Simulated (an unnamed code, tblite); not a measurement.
Cost and result up the ladder for Cu(acnac)(C2H2) (C₇H₁₀CuNO) (20 atoms). Charge 0, multiplicity 1. Geometry: PBE-D4/def2-SVP.

| atom | x (Å) | y (Å) | z (Å) |
| --- | --- | --- | --- |
| Cu1 | -0.551 | -0.520 | -1.683 |
| O2 | -1.543 | -0.562 | -0.014 |
| C3 | -1.038 | -0.157 | 1.095 |
| C4 | -1.958 | -0.244 | 2.302 |
| C5 | 0.262 | 0.357 | 1.285 |
| C6 | 1.259 | 0.520 | 0.286 |
| C7 | 2.608 | 1.049 | 0.732 |
| N8 | 1.081 | 0.209 | -0.993 |
| H9 | -1.475 | -0.785 | 3.140 |
| H10 | -2.213 | 0.771 | 2.672 |
| H11 | -2.891 | -0.764 | 2.017 |
| H12 | 0.533 | 0.659 | 2.307 |
| H13 | 2.493 | 1.890 | 1.444 |
| H14 | 3.216 | 1.396 | -0.126 |
| H15 | 3.178 | 0.254 | 1.258 |
| H16 | 1.912 | 0.394 | -1.563 |
| C17 | -1.710 | -1.209 | -3.102 |
| C18 | -0.586 | -0.901 | -3.600 |
| H19 | -2.738 | -1.572 | -3.067 |
| H20 | 0.160 | -0.786 | -4.389 |

The unnamed code on 4 threads of Arm Neoverse V1 on a shared host; xTB runs through tblite. Times are rough, summed over both states, and most runs start from the orbitals of an earlier one. No level here is sound enough to serve as a yardstick. The other state is a doublet.

The xTB rows come from tblite.

Run but left out: B2PLYP/def2-TZVP (singlet: restricted singlet, unstable in another Hartree–Fock run and untested here).

Raw xTB energies of ions are shifted by several eV.

| level | functions | wall time | vertical IE (eV) | remarks |
| --- | --- | --- | --- | --- |
| GFN2-xTB | 55 | – | 12.10 | – |
| GFN1-xTB | 65 | – | 12.83 | – |
| PBE-D4/def2-TZVP | 384 | 27 s | 7.31 | restricted SCF unstable in HF (singlet) |
| PBE0-D4/def2-TZVP (with forces) | 384 | 89 s | 7.40 | restricted SCF unstable in HF (singlet) |
